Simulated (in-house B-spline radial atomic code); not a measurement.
Inner levels of fermium as electrons are removed. A shift is the extra binding of the orbital against the neutral atom ([Rn] 5f5/2(6) 5f7/2(6) 7s2). The density at the nucleus is averaged over the nuclear charge. Computed with an all-electron radial atomic-structure program (B-spline basis): Dirac-Hartree-Fock, jj configuration that fills j = l - 1/2 first, finite nuclei.

A number in brackets counts the electrons of a j subshell.

| ion | configuration | shift of 4s1/2 (eV) | shift of 3p3/2 (eV) | shift of 3d5/2 (eV) | radius of 4s1/2 (bohr) | radius of 3p3/2 (bohr) | radius of 3d5/2 (bohr) | Σ<r²> (bohr²) | change of density at nucleus (bohr⁻³) |
| --- | --- | --- | --- | --- | --- | --- | --- | --- | --- |
| Fm54+ | [Kr] 4d10 | 2449.26 | 2702.99 | 2717.17 | 0.26396 | 0.13939 | 0.12517 | 1.9628 | -14288.5 |
| Fm55+ | [Kr] 4d3/2(4) 4d5/2(5) | 2530.14 | 2800.99 | 2816.03 | 0.26317 | 0.13924 | 0.12518 | 1.8559 | -12413.9 |
| Fm56+ | [Kr] 4d3/2(4) 4d5/2(4) | 2611.58 | 2899.83 | 2915.8 | 0.26239 | 0.1391 | 0.12505 | 1.751 | -10507.5 |
| Fm57+ | [Kr] 4d3/2(4) 4d5/2(3) | ? | ? | ? | ? | ? | ? | ? | ? |
| Fm58+ | [Kr] 4d3/2(4) 4d5/2(2) | 2776.14 | 3100.06 | 3117.97 | 0.26082 | 0.13879 | 0.12477 | 1.5472 | -6599.2 |
| Fm59+ | [Kr] 4d3/2(4) 4d5/2(1) | 2859.25 | 3201.44 | 3220.37 | 0.26003 | 0.13863 | 0.12463 | 1.4481 | -4597.2 |
| Fm60+ | [Kr] 4d3/2(4) | ? | ? | ? | ? | ? | ? | ? | ? |
| Fm61+ | [Kr] 4d3/2(3) | 3028.34 | 3409.31 | 3431.93 | 0.25844 | 0.13832 | 0.12431 | 1.2596 | -306.7 |
| Fm62+ | [Kr] 4d3/2(2) | 3114.33 | 3515.83 | 3541.12 | 0.25763 | 0.13816 | 0.12414 | 1.17 | 1985 |
| Fm63+ | [Kr] 4d3/2(1) | 3200.89 | 3623.21 | 3651.24 | 0.25683 | 0.13799 | 0.12397 | 1.082 | 4312 |
| Fm64+ | [Ar] 3d10 4s2 4p6 | 3288.01 | 3731.45 | 3762.28 | 0.25602 | 0.13783 | 0.12379 | 0.99572 | 6673.7 |
| Fm65+ | [Ar] 3d10 4s2 4p1/2(2) 4p3/2(3) | 3368.08 | 3833.84 | 3868.1 | 0.25525 | 0.13784 | 0.12364 | 0.90366 | 9342 |
| Fm66+ | [Ar] 3d10 4s2 4p1/2(2) 4p3/2(2) | 3448.57 | 3936.89 | 3974.6 | 0.25448 | 0.13771 | 0.12349 | 0.81291 | 12043.1 |
| Fm67+ | [Ar] 3d10 4s2 4p1/2(2) 4p3/2(1) | 3529.48 | 4040.58 | 4081.81 | 0.25371 | 0.13758 | 0.12334 | 0.72346 | 14777.5 |
| Fm68+ | [Ar] 3d10 4s2 4p1/2(2) | 3610.81 | 4144.91 | 4189.7 | 0.25295 | 0.13745 | 0.12319 | 0.63528 | 17545 |
| Fm69+ | [Ar] 3d10 4s2 4p1/2(1) | 3696.75 | 4260.42 | 4307.77 | 0.25218 | 0.13726 | 0.123 | 0.56321 | 10292.4 |
| Fm70+ | [Ar] 3d10 4s2 | ? | ? | ? | ? | ? | ? | ? | ? |
| Fm71+ | [Ar] 3d10 4s1 | 3879.61 | 4490.19 | 4543.16 | 0.2505 | 0.13688 | 0.12263 | 0.4195 | -61550.5 |

(1) Fill in the row of Fm57+.

(2) Fill in the row of Fm60+.

(3) Fill in the row of Fm70+.

Results:

(1) shift of 4s1/2 (eV): 2693.58; shift of 3p3/2 (eV): 2999.53; shift of 3d5/2 (eV): 3016.44; radius of 4s1/2 (bohr): 0.2616; radius of 3p3/2 (bohr): 0.13894; radius of 3d5/2 (bohr): 0.12491; Σ<r²> (bohr²): 1.6481; change of density at nucleus (bohr⁻³): -8569.2.

(2) shift of 4s1/2 (eV): 2942.92; shift of 3p3/2 (eV): 3303.65; shift of 3d5/2 (eV): 3323.65; radius of 4s1/2 (bohr): 0.25925; radius of 3p3/2 (bohr): 0.13847; radius of 3d5/2 (bohr): 0.12448; Σ<r²> (bohr²): 1.3509; change of density at nucleus (bohr⁻³): -2563.4.

(3) shift of 4s1/2 (eV): 3783.16; shift of 3p3/2 (eV): 4376.65; shift of 3d5/2 (eV): 4426.6; radius of 4s1/2 (bohr): 0.25142; radius of 3p3/2 (bohr): 0.13707; radius of 3d5/2 (bohr): 0.12281; Σ<r²> (bohr²): 0.49221; change of density at nucleus (bohr⁻³): 2877.1.

Time and hardware: 19 timed runs behind this needed 0.3 to 2.4 s of wall time each (median 0.49 s), on one thread (processor not recorded).
